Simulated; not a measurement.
Values are calculated unless marked as measured or tabulated.
Species: Te3+. Configuration: [Kr] 4d10 5s2 5p1.

Code: a radial shooting solver on a logarithmic mesh with Libxc functionals. Model: Dirac Kohn-Sham, HCTH/407, spin-unpolarised, spherical densities, point nucleus; open shells fill j = l - 1/2 first.

Energy parts (eV):
part                       energy
total                 -185012.223
kinetic                195649.585
electron-nucleus      -447900.059
Hartree                 72126.038
exchange-correlation    -4887.786

Orbitals (lengths in bohr, moments of r in powers of bohr; r(90%) holds 90 % of the orbital's charge):
orbital	occ.	eigenvalue (eV)	r(90%)
1s1/2	2	-31629.45	0.0500
2s1/2	2	-4882.106	0.185
2p1/2	2	-4578.551	0.165
2p3/2	4	-4304.050	0.173
3s1/2	2	-998.1077	0.473
3p1/2	2	-873.0021	0.469
3p3/2	4	-821.7138	0.485
3d3/2	4	-600.7490	0.463
3d5/2	6	-589.9910	0.468
4s1/2	2	-196.2243	1.10
4p1/2	2	-153.0800	1.17
4p3/2	4	-143.3111	1.21
4d3/2	4	-74.1844	1.45
4d5/2	6	-72.6854	1.47
5s1/2	2	-42.7316	2.75
5p1/2	1	-32.4658	3.17
5p3/2	0	-31.2360	3.27
5d3/2	0	-18.0066	4.48
5d5/2	0	-17.8758	4.51
6s1/2	0	-16.8057	5.58
4f5/2	0	-11.8782	4.94
4f7/2	0	-11.8612	4.96

The highest occupied level is 5p1/2 at -32.466 eV. Summed over all electrons, <r^2> = 32.36 bohr^2, which gives a Langevin (diamagnetic) susceptibility term of -25.6 x 10^-6 cm^3/mol. For comparison, the ionisation energy in NIST's Atomic Spectra Database is 37.416 eV (measured). In exact Kohn-Sham theory the highest level is minus the ionisation energy, but local and semilocal functionals leave it too shallow, through self-interaction and a potential that decays too fast; potentials with the right tail come closer.

Beside tabulated values, note that spin-unpolarised runs miss the spin-polarisation part of the exchange energy of open shells.

Time and hardware: the calculation behind this took 0.16 s on one thread (processor not recorded).
